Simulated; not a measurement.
Ionisation ladder of tungsten, from W LXVII to W LXXIV. Each ion is in the ground configuration listed by NIST, and IE = E(next ion) - E(this ion), with E = 0 for the bare nucleus. All-electron calculation, scalar-relativistic Kohn-Sham, PBE, spin-unpolarised, spherical densities, point nucleus. Program: a radial shooting solver on a logarithmic mesh with Libxc functionals.

species,configuration,"IE, Delta-SCF (eV)",<r> HOMO (bohr),"IE, NIST (eV)",kind,error (eV)
W LXVII,[He] 2s2 2p4,16724.0,0.0672,16252,semi-emp.,+472.0
W LXVIII,[He] 2s2 2p3,17073.5,0.0668,16588,semi-emp.,+485.5
W LXIX,[He] 2s2 2p2,17423.7,0.0665,18476,semi-emp.,-1052.3
W LXX,[He] 2s2 2p1,17773.6,0.0661,18872,semi-emp.,-1098.4
W LXXI,[He] 2s2,19422.2,0.0743,19362,semi-emp.,+60.2
W LXXII,[He] 2s1,19717.1,0.0740,19686.7,theory,+30.3
W LXXIII,[He],79603,0.0182,79181.9,theory,+421.1
W LXXIV,1s1,80787,0.0182,80755.9,theory,+31.4

Reference values: NIST Atomic Spectra Database (exp. = measured, semi-emp. = semi-empirical, theory = theoretical value adopted there). The ionisation energy per charge of the ion left behind rises most, in proportion, at W LXXIII ([He]), from 273.85 to 1090.5 eV. Against the entries that are not theoretical the mean signed error is -1.1 % and the largest -5.8 %. Spin polarisation and multiplet splitting are left out, so open shells lie too high by an amount that depends on their filling. Spin-orbit splitting is averaged out at the scalar-relativistic level. Nuclear size, the Breit interaction and QED, all absent here, shift the 1s and 2s values of heavy ions.

Beside tabulated values, note that spin-unpolarised runs miss the spin-polarisation part of the exchange energy of open shells.

Run times: 8 timed runs behind this took 0.02 to 0.05 s of wall time each (median 0.04 s), on one thread (processor not recorded).
